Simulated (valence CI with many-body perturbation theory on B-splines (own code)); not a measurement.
## Hs¹⁰¹⁺ in brief

Method: valence CI with perturbative core correlation (CI+MBPT): five valence electrons over a frozen Dirac-Fock core [He], radial functions for each j: 9 s, 9 p, 8 d, 6 f, 3 g, 1 h, with the one-electron correlation potential Σ1, the two-electron term Σ2, the three-electron term Σ3, Breit, model QED; selected CI, second order for the rest, scaled by the run's own slope (own B-spline code, finite nucleus).

The last digits are not significant, and no measured levels were compared; by estimate large intervals hold to a few tenths of a per cent, small ones and those within an open d or f shell to about a per cent. Among the levels kept, up to 2400 cm⁻¹ of a level comes from second order outside the variational space, and about a tenth of that is noise between levels of different J, which matters for small intervals.

Levels are named by their leading jj configuration (3d3/2^4 stands for four electrons in 3d with j = 3/2), which in mixed levels can hold well under half, so a name can repeat and another be missing.

Rates and lifetimes use the calculated energies. Strong lines usually hold to 10 to 20 %, long lifetimes can be off by a factor of two.

**Question.** What is the ground level?

**Answer.** (2s^2 2p1/2^2 2p3/2) J=3/2, composition 50 % 2s2.2p3 2P° + 28 % 2s2.2p3 2D° + 23 % 2s2.2p3 4S°, g = 1.258.

**Question.** What are the static dipole polarisabilities of the lowest levels?

**Answer.** (2s^2 2p1/2^2 2p3/2) J=3/2 6.23e-06 (tensor 7.8e-07) bohr³, of which the core gives 2.84e-08.

**Question.** Among levels below 28909 eV, which E1 lines absorb most strongly from the ground level?

**Answer.** to (2s^2 2p1/2^2 3d5/2) J=5/2 at 0.05762 nm, f = 0.529; to (2s 2p1/2^2 2p3/2^2) J=3/2 at 0.1253 nm, f = 0.282; to (2s 2p1/2^2 2p3/2 3p1/2) J=5/2 at 0.04456 nm, f = 0.137.

**Question.** What is the ionisation energy?

**Answer.** 37545 eV; NIST lists 37500 ± 500 eV (theoretical).

**Question.** How well does LS coupling describe the low levels?

**Answer.** Among the lowest 20 levels the leading LS term, summed over configurations, holds 63 % on average. For single configurations the figures are 63 % in LS and 100 % in jj coupling. Terms mix most in the J = 3/2 level at 20816 eV, where the leading one holds 36 %.

The calculation behind this took 19 s on one thread of Arm Neoverse V2. The host was shared with other jobs, which can slow a run.
